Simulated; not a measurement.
## One reagent, a row of partners

Four-centre ligand exchange: GaH₃O₂ ([OH][GaH][OH]) meets different reagents, and the same bond of it breaks. Each row is one chosen step, not always the lowest open to these reactants.

Gas-phase electronic energies, without zero-point energy, by CCSD(T) at an estimated basis limit (MP2 extrapolated from triple and quadruple zeta, plus CCSD(T) − MP2 in triple zeta); the program, def2-TZVPP and QZVPP, frozen cores, on PBE0-D4/def2-TZVP structures. Extrapolation: Hartree–Fock as exp(−7.88 √X), correlation as X^−2.97. All energies, in eV, count from the separated reactants, without counterpoise correction; the start and end structures are the complexes reached by relaxing down from the saddle, and deeper ones may exist. Brackets give SMILES, or, where every atom is bracketed, only which atoms are joined. Steps whose reference was doubtful or whose search ended elsewhere are left out.

| reactants | products | broken | formed | start structure | saddle | end structure |
| --- | --- | --- | --- | --- | --- | --- |
| GaH₃O₂ ([OH][GaH][OH]) + HF | GaH₂O₂F ([OH][Ga]([OH])[F]) + H₂ | F–H, Ga–H | F–Ga, H–H | -0.156 | ? | -0.669 |
| GaH₃O₂ ([OH][GaH][OH]) + AsH₃ | GaAsH₄O₂ ([OH][Ga]([OH])[AsH2]) + H₂ | As–H, Ga–H | As–Ga, H–H | -0.299 | 1.608 | -0.505 |
| GaH₃O₂ ([OH][GaH][OH]) + CH₄ | CH₅GaO₂ ([CH3][Ga]([OH])[OH]) + H₂ | C–H, Ga–H | C–Ga, H–H | -0.093 | 2.346 | 0.213 |

(1) What is the height of the saddle for GaH₃O₂ ([OH][GaH][OH]) + HF? (An estimate is asked for; the value comes from the calculation.)

T1 diagnostic: at most 0.015. The filled d shells of As, Ga are correlated in sets not built for that, so values that involve them are less sure.

For scale, one of the runs: CCSD(T)/def2-TZVPP, 242 basis functions, launched by `dft run in.yaml --threads 8 --pin off --events-out ev --progress --plain --max-ram 19148MiB`. Time: 76 s of wall clock on 8 CPU threads of an Intel Xeon Platinum 8488C; the host was shared. Peak host memory: 5 GiB.

Results:

(1) By the calculation: 0.577 eV relative to the separated reactants, the lowest of the series; above its start structure the barrier is 0.577 − (-0.156) ≈ 0.734 eV.
